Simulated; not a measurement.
Fe(PH3)2(CO)3 (C3H6FeO3P2). Total charge 0; singlet. Geometry r2SCAN-D4/def2-SVP, basis def2-TZVP.

```csv
atom,x (Å),y (Å),z (Å)
Fe1,0.002,0.002,-0.002
P2,0.013,-2.087,-0.598
H3,0.428,-2.442,-1.912
H4,-1.200,-2.830,-0.573
H5,0.822,-3.016,0.115
P6,-0.011,2.087,0.605
H7,-1.250,2.728,0.886
H8,0.525,3.077,-0.265
H9,0.679,2.478,1.787
C10,-1.038,0.391,-1.377
O11,-1.722,0.647,-2.281
C12,1.759,0.063,-0.185
O13,2.914,0.100,-0.306
C14,-0.720,-0.450,1.546
O15,-1.201,-0.749,2.561
```

```
run  HOMO (eV)  LUMO (eV)
  A      -6.22      -0.84
  B      -8.37       1.40
  C      -5.36      -2.41
  D      -5.29      -1.94
  E      -5.15      -2.19
```

Problem. The runs used LDA (SPW92), PBE, PBE0, r2SCAN, ωB97X-V. Estimate which is which.

Solution. A PBE0 (25 % exact exchange); B ωB97X-V (range-separated); C LDA (SPW92) (0 % exact exchange); D r2SCAN (0 % exact exchange); E PBE (0 % exact exchange). Exact exchange lowers occupied and raises empty levels; among semilocal functionals meta-GGAs tend to open the gap a little, and such runs are hard to tell apart. The gap grows from 2.95 eV (LDA (SPW92)) to 9.77 eV (ωB97X-V).

Timing: 5 timed runs behind this (inputs of 15 atoms) needed 6 to 48 s of wall time each (median 23 s), on 4 threads of Arm Neoverse N1. For example: r2SCAN-D4/def2-TZVP single point, 23 s; wB97X-V/def2-TZVP single point, 48 s. The times give a sense of scale, and aren't a controlled comparison. The hosts were shared with other jobs. The program was a development build.
